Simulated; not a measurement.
Reaction (isomerisation): `C/[C]([GeH3])=C\F` → `F[C@H]1C[C@@H]1[GeH3]`

Program: an electronic-structure code. Geometries: PBE0-D4/def2-TZVP. ΔE: electronic, gas phase. CCSD(T)/CBS is the MP2 limit (def2-TZVPP, def2-QZVPP) plus CCSD(T) − MP2 in def2-TZVPP, frozen cores. Functionals use def2-TZVPP. B3LYP here is the variant with VWN-RPA as its local correlation; programs differ in this. For Ge outer-core shells are correlated without core-valence functions, which leaves a few kJ/mol of doubt a bond. Scalar relativity is left out up to krypton.

```tsv
level	ΔE (kcal/mol)	difference from CCSD(T)/CBS
PBE-D4	9.8	-1.0
r2SCAN-D4	9.7	-1.1
PBE0-D4	7.8	-3.0
B3LYP-D4	12.6	1.8
B2PLYP	11.5	0.7
PBE	9.6	-1.2
r2SCAN	9.7	-1.1
PBE0	7.6	-3.2
B3LYP	12.2	1.4
MP2/def2-TZVPP	9.0	-1.8
SCS-MP2/def2-TZVPP	10.1	-0.7
CCSD/def2-TZVPP	10.1	-0.7
MP2/def2-QZVPP	9.0	-1.8
SCS-MP2/def2-QZVPP	10.1	-0.7
MP2/CBS(def2)	9.0	-1.8
CCSD/CBS(def2)	10.1	-0.7
CCSD(T)/CBS	10.8	0
```

Largest T1 diagnostic among the species: 0.012.

In def2-TZVPP, CCSD(T) changes the Hartree–Fock value by −0.9 kcal/mol (the triples alone add +0.6 kcal/mol) and MP2 changes it by −2.7 kcal/mol. From PBE to PBE0 (25 % exact exchange), in def2-TZVPP and without D4, ΔE moves by −2.0 kcal/mol.

CCSD(T)/CBS has its own doubt, a few kJ/mol and more with outer-core shells, so smaller differences from it don't rank the levels.

Wall times of runs on species here (12 atoms): PBE-D4/def2-TZVPP single point (2 runs), 3 to 3.1 s each; B3LYP-D4/def2-TZVPP single point (2 runs), 6 to 6.5 s each; MP2/def2-QZVPP single point (2 runs), 33 to 36 s each; CCSD(T)/def2-TZVPP single point (2 runs), 5.5 to 6.5 min each. They ran on 4 threads of Arm Neoverse V1. The hosts were shared, and the program was a development build.
